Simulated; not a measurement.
Mulliken charges of C3H5Br (`C/C=C/Br`) from B3LYP/def2-TZVPP (PBE0-D4/def2-TZVP geometry).

```tsv
atom	x (Å)	y (Å)	z (Å)	charge (e)
C1	-0.048	1.213	0.020	-0.198
C2	-0.414	-0.225	0.158	-0.120
C3	0.404	-1.215	-0.156	-0.088
Br4	-0.057	-3.031	0.018	-0.068
H5	-0.113	1.723	0.986	0.092
H6	-0.739	1.725	-0.657	0.092
H7	0.965	1.337	-0.366	0.075
H8	-1.405	-0.457	0.535	0.106
H9	1.407	-1.071	-0.538	0.108
```

**Question.** By hand: the dipole of these point charges (1 e Å = 4.8032 D).

**Answer.** Σ q r = (0.025, 0.353, -0.009) e Å, of length 0.354 e Å = 1.70 D.

**Question.** How does the dipole of the full density compare? (Estimate.)

**Answer.** The calculation gave: (0.028, 0.414, -0.010) e Å, 1.99 D; the point charges give 0.85 times that, at 0° from its direction.

Point charges leave out the atoms' own dipoles, such as those of lone pairs, and Mulliken's split depends on the basis, so the close match here is no proof of good charges.

B3LYP here is the variant with VWN-RPA as its local correlation; programs differ in this.

Wall-clock times of runs on this molecule (9 atoms): PBE0-D4/def2-TZVPP single point, 2.7 s on 2 threads; PBE0-D4/def2-TZVP relaxation, 7 s on one NVIDIA H100 GPU, with 2 threads. The processor was AMD EPYC 7R13. The hosts and some GPUs were shared, so the times are rough. The program was a development build.
